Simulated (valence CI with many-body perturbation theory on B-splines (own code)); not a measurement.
# Og¹⁰⁴⁺: electric-dipole lines

Level of theory: configuration interaction combined with many-body perturbation theory (CI+MBPT): four valence electrons over a frozen Dirac-Fock core [Ne], a basis of 11 s, 11 p, 10 d, 8 f, 5 g, 2 h functions for each j, with the one-electron correlation potential Σ1 (screened to all orders), the two-electron term Σ2, the three-electron term Σ3, Breit, model QED; selected single and double excitations, second order for the rest, scaled by the run's own slope (own B-spline code, finite nucleus).

No measured spectrum was set against this ion. As an estimate, large intervals hold to a few tenths of a per cent, small ones and those within an open d or f shell to about a per cent. Among the levels kept, up to 900 cm⁻¹ of a level comes from second order outside the variational space, and about a tenth of that is noise between levels of different J, which matters for small intervals. The start configuration was taken from a lighter ion of the sequence.

Lines 101 to 150 of 571 in falling wavelength, among levels below 13609 eV, chosen from the strongest by gf and those to the six lowest levels. Wavelengths and rates use the calculated energies. Electric multipoles are in the length gauge, E1 and E2 with the static RPA response of the core. Weak lines are less certain than strong ones. Lines between different terms over intervals too small for the method are left out, as are lines whose strength nearly cancels.

Levels are named by their leading jj configuration (3d3/2^4 stands for four electrons in 3d with j = 3/2), which in mixed levels can hold well under half, so a name can repeat and another be missing. Letters in brackets count levels of one name in rising energy.

```csv
λ vac (nm),Upper,Lower,A (s⁻¹),S (a.u.) with core polarisation,S without
1.105,(3s 3p1/2 3d5/2^2) J=1 [b],(3s 3p1/2 3p3/2 3d5/2) J=2 [d],3.13e+12,6.24e-03,6.28e-03
1.104,(3p1/2^2 3p3/2 3d5/2) J=1,(3p1/2^2 3p3/2^2) J=0,3.78e+12,7.55e-03,7.60e-03
1.104,(3s 3p1/2 3p3/2 3d5/2) J=2 [d],(3s 3p1/2 3p3/2^2) J=1 [b],5.68e+12,1.89e-02,1.90e-02
1.104,(3s^2 3p3/2 3d5/2) J=1,(3s^2 3p3/2^2) J=0,4.87e+12,9.69e-03,9.76e-03
1.103,(3s 3p1/2 3d5/2^2) J=3 [b],(3s 3p1/2 3p3/2 3d5/2) J=3 [c],1.55e+12,7.19e-03,7.24e-03
1.103,(3s^2 3d3/2 3d5/2) J=2,(3s^2 3p3/2 3d3/2) J=1,3.26e+12,1.08e-02,1.09e-02
1.102,(3p1/2^2 3d3/2 3d5/2) J=4,(3p1/2^2 3p3/2 3d3/2) J=3,3.18e+12,1.89e-02,1.91e-02
1.102,(3s 3p1/2 3p3/2 3d5/2) J=4 [b],(3s 3p1/2 3p3/2^2) J=3,3.61e+12,2.14e-02,2.16e-02
1.102,(3s 3p1/2 3d3/2 3d5/2) J=1 [c],(3s 3p1/2 3p3/2 3d3/2) J=1 [d],1.72e+12,3.40e-03,3.42e-03
1.102,(3s^2 3d3/2 3d5/2) J=3,(3s^2 3p3/2 3d3/2) J=3,7.27e+11,3.36e-03,3.38e-03
1.101,(3s^2 3d3/2 3d5/2) J=2,(3s^2 3p3/2 3d3/2) J=2,1.85e+12,6.09e-03,6.13e-03
1.101,(3s 3p1/2 3d5/2^2) J=2 [b],(3s 3p1/2 3p3/2 3d5/2) J=1 [b],1.23e+12,4.04e-03,4.07e-03
1.100,(3s 3p1/2 3d5/2^2) J=3 [a],(3s 3p1/2 3p3/2 3d5/2) J=2 [b],1.29e+12,5.92e-03,5.96e-03
1.100,(3s^2 3p1/2 3d5/2) J=2,(3s^2 3p1/2 3p3/2) J=1,4.61e+12,1.51e-02,1.53e-02
1.099,(3s 3p1/2 3p3/2 3d5/2) J=2 [c],(3s 3p1/2 3p3/2^2) J=1 [a],4.75e+12,1.56e-02,1.57e-02
1.099,(3s 3p1/2 3p3/2 3d5/2) J=1 [c],(3s 3p1/2 3p3/2^2) J=1 [a],3.47e+12,6.82e-03,6.87e-03
1.099,(3s 3p1/2^2 3d5/2) J=3,(3s 3p1/2^2 3p3/2) J=2,4.45e+12,2.04e-02,2.06e-02
1.098,(3s 3p1/2 3d3/2 3d5/2) J=4 [a],(3s 3p1/2 3p3/2 3d3/2) J=3 [a],3.65e+12,2.15e-02,2.16e-02
1.098,(3p1/2^2 3p3/2 3d5/2) J=3,(3p1/2^2 3p3/2^2) J=2,5.75e+12,2.63e-02,2.65e-02
1.098,(3s 3p1/2 3d3/2 3d5/2) J=2 [d],(3s 3p1/2 3p3/2 3d3/2) J=1 [c],3.13e+12,1.02e-02,1.03e-02
1.097,(3p1/2^2 3d3/2 3d5/2) J=1,(3p1/2^2 3p3/2 3d3/2) J=1,1.93e+12,3.78e-03,3.80e-03
1.096,(3s 3p1/2 3d3/2 3d5/2) J=5,(3s 3p1/2 3p3/2 3d3/2) J=4,4.55e+12,3.25e-02,3.28e-02
1.096,(3s 3p1/2 3d5/2^2) J=0,(3s 3p1/2 3p3/2 3d5/2) J=1 [b],5.59e+12,3.63e-03,3.66e-03
1.095,(3s 3p1/2 3d3/2 3d5/2) J=3 [a],(3s 3p1/2 3p3/2 3d3/2) J=2 [a],4.14e+12,1.88e-02,1.89e-02
1.095,(3s 3p1/2 3d5/2^2) J=2 [a],(3s 3p1/2 3p3/2 3d5/2) J=3 [a],1.29e+12,4.17e-03,4.20e-03
1.095,(3s 3p1/2 3p3/2 3d5/2) J=2 [c],(3s 3p1/2 3p3/2^2) J=2 [b],1.46e+12,4.74e-03,4.78e-03
1.095,(3s 3p1/2 3p3/2 3d5/2) J=3 [a],(3s 3p1/2 3p3/2^2) J=2 [a],6.60e+12,2.99e-02,3.01e-02
1.095,(3s^2 3d3/2 3d5/2) J=1,(3s^2 3p3/2 3d3/2) J=0,2.54e+12,4.93e-03,4.97e-03
1.094,(3s 3p1/2 3p3/2 3d5/2) J=3 [d],(3s 3p1/2 3p3/2^2) J=2 [b],5.89e+12,2.66e-02,2.68e-02
1.094,(3s 3p1/2 3d5/2^2) J=3 [a],(3s 3p1/2 3p3/2 3d5/2) J=4 [b],7.13e+11,3.22e-03,3.25e-03
1.093,(3p1/2^2 3d5/2^2) J=2,(3s 3p1/2 3d3/2 3d5/2) J=2 [b],2.78e+12,8.98e-03,9.04e-03
1.093,(3s 3p1/2 3p3/2 3d5/2) J=1 [b],(3s 3p1/2 3p3/2^2) J=0,2.82e+12,5.45e-03,5.49e-03
1.093,(3s^2 3d3/2 3d5/2) J=1,(3s^2 3p3/2 3d3/2) J=1,2.32e+12,4.47e-03,4.50e-03
1.092,(3s 3p1/2 3d3/2 3d5/2) J=2 [a],(3s 3p1/2 3p3/2 3d3/2) J=2 [a],1.95e+12,6.28e-03,6.32e-03
1.091,(3s 3p1/2 3d3/2 3d5/2) J=1 [a],(3s 3p1/2 3p3/2 3d3/2) J=1 [a],2.19e+12,4.21e-03,4.24e-03
1.089,(3s^2 3p3/2 3d5/2) J=3,(3s^2 3p3/2^2) J=2,8.33e+12,3.72e-02,3.74e-02
1.089,(3s 3p1/2 3d3/2 3d5/2) J=4 [b],(3s 3p1/2 3p3/2 3d3/2) J=4,7.09e+11,4.06e-03,4.09e-03
1.088,(3s 3p1/2 3d5/2^2) J=1 [b],(3s 3p1/2 3p3/2 3d5/2) J=1 [c],2.88e+12,5.49e-03,5.53e-03
1.088,(3p1/2^2 3d3/2 3d5/2) J=3,(3s 3p1/2 3d3/2^2) J=2 [a],1.98e+12,8.80e-03,8.86e-03
1.088,(3s 3p1/2 3d5/2^2) J=1 [b],(3s 3p1/2 3p3/2 3d5/2) J=2 [c],2.14e+12,4.07e-03,4.10e-03
1.088,(3p1/2^2 3d5/2^2) J=4,(3s 3p1/2 3d3/2 3d5/2) J=3 [a],8.03e+11,4.59e-03,4.62e-03
1.087,(3s 3p1/2 3d3/2 3d5/2) J=1 [a],(3s 3p1/2 3p3/2 3d3/2) J=0 [a],2.62e+12,4.98e-03,5.02e-03
1.087,(3s 3p1/2 3d3/2 3d5/2) J=4 [c],(3s 3p1/2 3p3/2 3d3/2) J=3 [c],3.74e+12,2.13e-02,2.15e-02
1.087,(3s^2 3d3/2 3d5/2) J=4,(3s^2 3p3/2 3d3/2) J=3,4.77e+12,2.72e-02,2.74e-02
1.086,(3p1/2^2 3d3/2 3d5/2) J=1,(3p1/2^2 3p3/2 3d3/2) J=0,1.93e+12,3.65e-03,3.68e-03
1.086,(3p1/2^2 3d5/2^2) J=0,(3p1/2^2 3p3/2 3d5/2) J=1,8.13e+12,5.14e-03,5.17e-03
1.086,(3s^2 3d5/2^2) J=0,(3s^2 3p3/2 3d5/2) J=1,1.12e+13,7.05e-03,7.10e-03
1.085,(3s 3p1/2 3d3/2 3d5/2) J=2 [b],(3s 3p1/2 3p3/2 3d3/2) J=1 [a],1.47e+12,4.62e-03,4.65e-03
1.084,(3s 3p1/2 3d5/2^2) J=3 [a],(3s 3p1/2 3p3/2 3d5/2) J=3 [b],5.03e+12,2.21e-02,2.23e-02
1.083,(3s 3p1/2 3d5/2^2) J=2 [b],(3s 3p1/2 3p3/2 3d5/2) J=2 [b],3.04e+12,9.54e-03,9.60e-03
```

Run time: the run behind this took 2.1 min of wall time on one thread of Arm Neoverse V1. The host was shared with other jobs.
